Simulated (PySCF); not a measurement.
C3H7O2, charge -1, singlet, at a GFN2-xTB geometry (a state made from the parent by changing its charge) (in this run its highest filled SCF level lies above zero, so its values depend strongly on the basis, on diffuse functions most of all); PySCF with MP2/STO-3G.

Input for PySCF:
```python
from pyscf import gto, scf, mp

mol = gto.M(
    atom='''
C     1.16148178    1.07440931   -0.01354193
C     0.58090193   -0.37898641    0.11992827
O     0.95245009   -1.03689518    1.18436146
C    -0.99023775   -0.23630440    0.04919814
O    -1.46724584    0.33697079   -1.17264370
H     0.90045085    1.65004019    0.87414380
H     2.24706218    1.02474447   -0.08483372
H     0.76101945    1.56673367   -0.89947361
H     0.85550716   -0.89054420   -0.87139428
H    -1.31548879    0.37882895    0.90120237
H    -1.41362368   -1.24223813    0.17707521
H    -2.42943692    0.35711934   -1.12396889
''',
    basis='sto-3g',
    charge=-1,
    verbose=5,
)

mf = scf.RHF(mol)
mf.kernel()

pt = mp.MP2(mf)
pt.kernel()
print('E(MP2) = %.10f' % pt.e_tot)
```

It wrote (shortened):

```
PySCF version 2.14.0

[INPUT] verbose = 5
[INPUT] max_memory = 4000
[INPUT] num. atoms = 12
[INPUT] num. electrons = 42
[INPUT] charge = -1
[INPUT] spin (= nelec alpha-beta = 2S) = 0
[INPUT] symmetry False subgroup None
[INPUT] Mole.unit = angstrom
[INPUT] Symbol           X                Y                Z      unit          X                Y                Z       unit  Magmom
[...]
[INPUT] ---------------- BASIS SET ----------------
[INPUT] l, kappa, [nprim/nctr], expnt,             c_1 c_2 ...
[INPUT] H
[...]
                                0.62391373        0.53532814
                                0.1688554         0.44463454
[INPUT] O
[...]
                                23.808861         0.53532814
                                6.4436083         0.44463454
[...]
                                1.1695961         0.39951283
                                0.380389          0.70011547
[...]
                                1.1695961         0.60768372
                                0.380389          0.39195739
[INPUT] C
[...]
                                13.045096         0.53532814
                                3.5305122         0.44463454
[...]
                                0.6834831         0.39951283
                                0.2222899         0.70011547
[...]
                                0.6834831         0.60768372
                                0.2222899         0.39195739

nuclear repulsion = 182.882970954139
number of shells = 22
number of NR pGTOs = 96
number of NR cGTOs = 32
basis = sto-3g
ecp = {}

******** <class 'pyscf.scf.hf.RHF'> ********
method = RHF
initial guess = minao
damping factor = 0
level_shift factor = 0
DIIS = <class 'pyscf.scf.diis.CDIIS'>
diis_start_cycle = 1
diis_space = 8
diis_damp = 0
SCF conv_tol = 1e-09
SCF conv_tol_grad = None
SCF max_cycles = 50
direct_scf = True
direct_scf_tol = 1e-13
Set gradient conv threshold to 3.16228e-05
Initial guess from minao.
E1 = -720.7982546377705  E2 = 273.47146653204805  Ecoul = 308.02907847923916  Exc = -34.557611947191106
init E= -264.443817151583
cond(S) = 11.339398911818058
[...]
  mo_energy =
[-20.60720392 -20.55424462 -11.12308709 -11.10663963 -11.10268089
  -1.73464821  -1.61610136  -1.26336084  -1.09506408  -0.82910865
  -0.70330345  -0.61172957  -0.5616502   -0.54357813  -0.48678651
  -0.46433423  -0.43379021  -0.41344875  -0.32329132  -0.25211796
  -0.23422629   0.34806664   0.46162687   0.48679774   0.49786039
[...]
   1.01387157   1.27099587]
E1 = -737.4717914240582  E2 = 290.87981705700275  Ecoul = 326.2271448151616  Exc = -35.347327758158826
cycle= 7 E= -263.709003412916  delta_E= -5.39e-07  |g|= 9.79e-05  |ddm|= 0.00287
[...]
  mo_energy =
[-20.05227205 -19.61308627 -10.83699466 -10.78917205 -10.7854998
  -1.09143023  -0.85786808  -0.69327825  -0.64504527  -0.46663783
  -0.39313557  -0.37460159  -0.31821743  -0.30725051  -0.25660769
  -0.21707294  -0.18228647  -0.15766754  -0.06372852   0.12213774
   0.12359239   0.76801499   0.85590038   0.8712891    0.89992785
   0.9153018    0.93613882   0.95043796   0.97629506   1.00791936
   1.01387161   1.2709718 ]
E1 = -737.4717956117229  E2 = 290.8798212387523  Ecoul = 326.22714654607427  Exc = -35.34732530732197
cycle= 8 E= -263.709003418831  delta_E= -5.92e-09  |g|= 2.08e-05  |ddm|= 0.000257
[...]
  mo_energy =
[-20.05229603 -19.61305559 -10.83700577 -10.78914834 -10.78549631
  -1.09144305  -0.85785278  -0.69327371  -0.64504762  -0.46663494
  -0.39314188  -0.37460505  -0.3182171   -0.30725062  -0.25661351
  -0.21706837  -0.18228671  -0.15767711  -0.06371091   0.12215257
   0.12360815   0.76800629   0.85590132   0.87128658   0.89993154
   0.91529965   0.93613386   0.9504382    0.97629791   1.00792224
   1.01387665   1.27098802]
E1 = -737.4718226788825  E2 = 290.87984830560333  Ecoul = 326.2271769980166  Exc = -35.34732869241327
cycle= 9 E= -263.70900341914  delta_E= -3.09e-10  |g|= 4.99e-06  |ddm|= 6.13e-05
[...]
  mo_energy =
[-20.05229544 -19.61305668 -10.83700535 -10.78914949 -10.78549457
  -1.09144301  -0.85785309  -0.69327332  -0.64504763  -0.46663465
  -0.39314187  -0.37460508  -0.31821673  -0.30724987  -0.2566132
  -0.21706807  -0.18228661  -0.15767709  -0.06371139   0.1221521
   0.12360801   0.76800608   0.85590146   0.87128678   0.89993187
   0.91529997   0.93613413   0.95043829   0.97629836   1.00792246
   1.01387693   1.27098761]
E1 = -737.4718201935584  E2 = 290.8798458202602  Ecoul = 326.2271744403535  Exc = -35.34732862009332
Extra cycle  E= -263.709003419159  delta_E= -1.9e-11  |g|= 2.32e-06  |ddm|= 1.23e-05
converged SCF energy = -263.709003419159

******** <class 'pyscf.mp.mp2.RMP2'> ********
nocc = 21, nmo = 32
transform (ia|jb) incore
E(RMP2) = -263.928610575115  E_corr = -0.219607155955998
E(SCS-RMP2) = -263.946297816631  E_corr = -0.23729439747227
E_corr(same-spin) = -0.0302702188556859
E_corr(oppo-spin) = -0.189336937100312
E(MP2) = -263.9286105751
```
